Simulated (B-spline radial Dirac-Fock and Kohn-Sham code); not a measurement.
## Magnetic form factor of the 4f shell of Am⁴⁴⁺

System: americium as Am⁴⁴⁺, configuration [Kr] 4d10 4f5.

These are calculated numbers from an atomic code on a B-spline grid; the model is relativistic Hartree-Fock (Dirac-Fock) wave functions, averaged over the configuration. ⟨j_K⟩ is the integral of the 4f radial density with the spherical Bessel function j_K(4πsr), s = sin θ/λ.

Hund's rules give S = 5/2, L = 5, J = 5/2 for 4f5, so g = 0.286, and the dipole approximation is F = ⟨j0⟩ + C₂⟨j2⟩ with C₂ = (2 − g)/g = 6.000.

| s (Å⁻¹) | ⟨j0⟩ | ⟨j2⟩ | ⟨j4⟩ | ⟨j6⟩ | F (dipole) |
| --- | --- | --- | --- | --- | --- |
| 0 | 1.0000 | 0.0000 | 0.0000 | 0.0000 | 1.0000 |
| 0.05 | 0.9982 | 0.0007 | 0.0000 | 0.0000 | 1.0025 |
| 0.1 | 0.9928 | 0.0029 | 0.0000 | 0.0000 | 1.0100 |
| 0.15 | 0.9840 | 0.0064 | 0.0000 | 0.0000 | 1.0223 |
| 0.2 | 0.9717 | 0.0113 | 0.0000 | 0.0000 | 1.0393 |
| 0.25 | 0.9560 | 0.0174 | 0.0001 | 0.0000 | 1.0606 |
| 0.3 | 0.9373 | 0.0248 | 0.0002 | 0.0000 | 1.0858 |
| 0.35 | 0.9156 | 0.0332 | 0.0004 | 0.0000 | 1.1146 |
| 0.4 | 0.8911 | 0.0425 | 0.0007 | 0.0000 | 1.1463 |
| 0.45 | 0.8641 | 0.0527 | 0.0012 | 0.0000 | 1.1806 |
| 0.5 | 0.8349 | 0.0636 | 0.0017 | 0.0000 | 1.2167 |
| 0.6 | 0.7707 | 0.0869 | 0.0034 | 0.0001 | 1.2922 |
| 0.7 | 0.7008 | 0.1112 | 0.0060 | 0.0002 | 1.3680 |
| 0.8 | 0.6274 | 0.1353 | 0.0096 | 0.0004 | 1.4393 |
| 0.9 | 0.5527 | 0.1582 | 0.0143 | 0.0008 | 1.5018 |
| 1 | 0.4787 | 0.1789 | 0.0202 | 0.0014 | 1.5520 |
| 1.1 | 0.4072 | 0.1967 | 0.0270 | 0.0023 | 1.5873 |
| 1.2 | 0.3395 | 0.2110 | 0.0348 | 0.0035 | 1.6058 |
| 1.4 | 0.2200 | 0.2284 | 0.0522 | 0.0071 | 1.5907 |
| 1.6 | 0.1250 | 0.2310 | 0.0705 | 0.0125 | 1.5108 |

Radial moments of the shell: ⟨r²⟩ = 0.09748, ⟨r⁴⟩ = 0.01511, ⟨r⁶⟩ = 0.003425 in powers of bohr.
